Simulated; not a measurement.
## Two structures, one formula

The two ends of one reaction step of C₂H₉ClSi, closed shell (PBE0-D4/def2-TZVP).

A:

```
atom    x (Å)    y (Å)    z (Å)
 Si1  -1.0602   1.0513   0.0233
  C2   0.1012  -0.3914  -0.1828
  C3   0.2553  -0.8041  -1.6453
  H4  -2.4207   0.7213  -0.4707
  H5  -0.5585   2.2524  -0.6905
 Cl6  -1.2339   1.5469   2.0191
  H7   1.9284  -0.3406   3.2551
  H8   1.3061   0.0451   3.1080
  H9  -0.2773  -1.2238   0.4191
 H10   1.0690  -0.1168   0.2485
 H11  -0.7013  -1.1025  -2.0822
 H12   0.6530   0.0123  -2.2539
 H13   0.9388  -1.6501  -1.7479
```

B:

```
13
angstrom
Si -1.1060 1.3913 1.4347
C 1.0178 -1.0427 -0.2335
C 0.4624 -0.8067 -1.6269
H -1.9431 0.3323 0.8262
H -0.2840 2.0603 0.4007
Cl -2.3496 2.7933 2.2784
H 1.4631 -0.1334 0.1798
H -0.2466 0.8284 2.5006
H 0.2392 -1.3790 0.4567
H 1.7966 -1.8089 -0.2379
H -0.3164 -0.0402 -1.6240
H 1.2436 -0.4767 -2.3156
H 0.0231 -1.7181 -2.0393
```

Computed with an electronic-structure code (basis: def2-TZVPP); correlated methods freeze the cores. B3LYP uses VWN-RPA correlation.

Problem. Which structure is lower at CCSD(T), and by how much? (An estimate is asked for; the value comes from the calculation.)

Solution. Computed: B, by 26.4 kJ/mol (electronic energy, against the other). By their contacts, A is a complex of C₂H₇ClSi (CC[SiH2]Cl) + H₂ and B is a complex of SiH₃Cl ([SiH3][Cl]) + C₂H₆ (CC).

All methods give the same order:

```tsv
method	E(B) − E(A) (kJ/mol)
SPW92	-21.0
PBE-D4	-20.6
BLYP-D4	-23.2
r2SCAN-D4	-22.4
B97M-V	-28.0
PBE0-D4	-23.8
B3LYP-D4	-26.7
r2SCAN0-D4	-24.8
BHLYP-D4	-31.4
CAM-B3LYP-D4	-29.6
wB97X-V	-26.3
wB97M-V	-23.6
B2PLYP	-28.8
PBE-QIDH	-24.7
RPA on PBE	-28.6
HF	-45.9
MP2	-20.1
CCSD	-30.5
CCSD(T)	-26.4
```

No T1 diagnostic of these runs exceeds 0.009.

Labels in which every atom is bracketed show which atoms are joined, not bond orders.

For scale, one of the runs: CCSD(T)/def2-TZVPP, 272 basis functions, launched by `dft run in.yaml --threads 8 --pin off --events-out ev --progress --plain --max-ram 19148MiB`. Hardware: 8 CPU threads of an Intel Xeon 6975P-C, shared host. Wall time 28 s; peak host memory 7.5 GiB.
